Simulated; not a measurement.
**Strength of the Ge–H bond: GeH(CH3)(OH) → Ge(CH3)(OH) + H**

Species: GeH(CH3)(OH), doublet; Ge(CH3)(OH), singlet; H atom, doublet. 

Shapes, held fixed at every level: PBE0-D4/def2-TZVP. Flexible molecules stand in one conformer, not always the lowest. Programs: an electronic-structure code. The zero-point and thermal change to 298 K, harmonic and unscaled (PBE0-D4/def2-TZVP), is -16.2 kJ/mol.

```tsv
level	kind	ΔH(298 K) (kJ/mol)	less CCSD(T)/def2-TZVPP	core time (sum over the molecules)
HF/def2-SVP	Hartree–Fock	+168.9	-19.2	–
SPW92/def2-TZVPP	LDA	+202.7	+14.6	6.7 s
BHLYP-D4/def2-TZVPP	global hybrid	+191.1	+3.0	18 s
r2SCAN0-D4/def2-TZVPP	global hybrid	+204.6	+16.5	27 s
wB97X-V/def2-TZVPP	range-separated hybrid	+186.3	-1.8	36 s
B2PLYP/def2-TZVPP	double hybrid	+181.1	-7.0	27 s
CCSD/def2-TZVPP	coupled cluster or CI	+191.5	+3.4	–
CCSD(T)/def2-TZVPP	coupled cluster or CI	+188.1	0.0	4.4 min
```

The highest level, CCSD(T)/def2-TZVPP, gives ΔH(298 K) = +188.1 kJ/mol; the levels span +168.9 to +204.6. A fragment pairs its electrons up again, so this isn't a typical strength of such a bond. The column of differences is taken from that level and isn't an error. No measured value is set beside it here. Open shells run unrestricted unless RO is named. Relativity is left out for Ge unless named. Correlated rows may include outer-core shells of Ge, which these sets cover unevenly. Core time is wall time times threads, on shared x86 and Arm servers, and rough.

Cost: 23 timed runs behind this (inputs of 7 to 11 atoms) needed 0.95 s to 2.5 min of wall time each (median 3.9 s), on 2 to 4 threads of AMD EPYC 9R45 or Intel Xeon Platinum 8488C (where recorded), plus one NVIDIA H100 GPU for one of the runs. Some hosts and some GPUs were shared, and the program was a development build.
